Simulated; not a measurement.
Q: Coherent X-ray form factor from a spherical all-electron density. Calculated with a radial shooting solver on a logarithmic mesh with Libxc functionals: Dirac Kohn-Sham, PBEsol, spin-unpolarised, spherical densities, point nucleus.

sin(theta)/lambda (1/angstrom),f0 (electrons)
0.05,83.845
0.1,80.778
0.15,76.678
0.2,72.340
0.25,68.198
0.3,64.379
0.4,57.610
0.5,51.735
0.6,46.640
0.8,38.523
1,32.373
1.25,26.325
1.5,21.704
2,16.164

The species is in the configuration that NIST lists as its ground one. Which atom or ion scatters so?

A: The radon ion Rn+, [Hg] 6p5. Extrapolating in s^2 from the first two rows gives f0(0) = 84.9, near the electron count 85; among species with that count, the fall with angle is slower the higher Z, and the table is that of Z = 86; from so few rows the species is fixed only to a neighbour or two.

The calculation behind this took 0.25 s on one thread (processor not recorded).
